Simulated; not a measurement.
`[OH][Sn]([OH])([OH])[Cl]` and `O[Si](O)(O)Cl` differ in one element.

PBE0-D4/def2-TZVP geometries, multiplicity 1. Each molecule was computed in one conformer, which needn't be the lowest.

Elements past krypton have def2 core potentials.

| property | `[OH][Sn]([OH])([OH])[Cl]` |
| --- | --- |
| LUMO energy (B3LYP/def2-TZVPP) / eV | -2.36 |
| zero-point energy (PBE0-D4/def2-TZVP) / kJ/mol | 107.0 |
| HOMO energy (ωB97M-V/def2-TZVPP) / eV | -11.73 |
| HOMO energy (PBE0/def2-TZVPP) / eV | -9.30 |
| LUMO energy (PBE/def2-TZVPP) / eV | -2.97 |
| HOMO energy (B3LYP/def2-TZVPP) / eV | -9.01 |

**Question.** What does the change do to each property? (Estimate.)

**Answer.** Computed: 
| property | `O[Si](O)(O)Cl` | shift |
| --- | --- | --- |
| LUMO energy (B3LYP/def2-TZVPP) / eV | 0.00 | 2.36 |
| zero-point energy (PBE0-D4/def2-TZVP) / kJ/mol | 118.3 | 11.3 |
| HOMO energy (ωB97M-V/def2-TZVPP) / eV | -11.46 | 0.27 |
| HOMO energy (PBE0/def2-TZVPP) / eV | -9.13 | 0.17 |
| LUMO energy (PBE/def2-TZVPP) / eV | -0.52 | 2.45 |
| HOMO energy (B3LYP/def2-TZVPP) / eV | -8.84 | 0.17 |

With PBE0 the HOMO rises by 0.17 eV and the LUMO rises by 2.40 eV, so the gap widens by about 2.23 eV. PBE moves the HOMO by -0.02 eV and ωB97M-V by 0.27 eV.

B3LYP here is the variant with VWN-RPA as its local correlation; programs differ in this.

Wall-clock times of runs on species here (8 atoms): PBE0-D4/def2-TZVPP single point (2 runs), 2 to 2.3 s each; B97M-V/def2-TZVPP single point (2 runs), 4 to 6.5 s each; PBE0-D4/def2-TZVP relaxation (2 runs), 17 to 40 s each; PBE0-D4/def2-TZVP vibrational analysis (2 runs), 70 s to 2.2 min each. They ran on 4 threads of AMD EPYC 7R13 or Arm Neoverse V2. The hosts were shared with other jobs. The program was a development build.
